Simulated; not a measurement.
Lr47+, 56 electrons, occupied as [Kr] 4d10 4f10. All-electron calculation, Dirac Kohn-Sham, PBE, spin-unpolarised, spherical densities, finite nucleus; open shells fill j = l - 1/2 first; Fermi nuclear charge, rms radius 5.95 fm (estimated from 0.836 A^(1/3) + 0.57 fm). Program: a radial shooting solver on a logarithmic mesh with Libxc functionals.

Radial electron density D(r) = 4 pi r^2 rho(r):

```
   r/bohr * D(r) (the largest magnitude, 204, reaches the edge; | marks zero)
 0.001351 |               *
 0.001535 |                  *
 0.001745 |                    *
 0.001983 |                       *
 0.002254 |                          *
 0.002562 |                             *
 0.002888 |                                *
 0.003283 |                                   *
 0.003731 |                                      *
  0.00424 |                                        *
 0.004819 |                                           *
 0.005477 |                                            *
 0.006225 |                                             *
 0.007075 |                                              *
 0.008042 |                                             *
 0.009067 |                                            *
  0.01031 |                                           *
  0.01171 |                                         *
  0.01331 |                                       *
  0.01513 |                                       *
   0.0172 |                                       *
  0.01954 |                                         *
  0.02221 |                                            *
  0.02525 |                                                *
  0.02846 |                                                   *
  0.03235 |                                                     *
  0.03677 |                                                      *
  0.04179 |                                                    *
   0.0475 |                                                 *
  0.05398 |                                              *
  0.06135 |                                            *
  0.06973 |                                             *
  0.07925 |                                                *
  0.08936 |                                                   *
   0.1016 |                                                     *
   0.1154 |                                                  *
   0.1312 |                                            *
   0.1491 |                                     *
   0.1695 |                                *
   0.1926 |                               *
   0.2189 |                                  *
   0.2488 |                                   *
   0.2805 |                                 *
   0.3188 |                          *
   0.3624 |                 *
   0.4118 |         *
   0.4681 |    *
    0.532 | *
   0.6046 |*
   0.6872 *
    0.781 *
   0.8806 *
    1.001 *
```

D(r) has 4 maxima, at r = 0.00696, 0.0356, 0.101, 0.247 bohr, and minima at 0.0154, 0.0628, 0.184 bohr, inside which lie 2.15, 10.75, 30.51 electrons.

Timing: the calculation behind this took 0.13 s on one thread (processor not recorded).
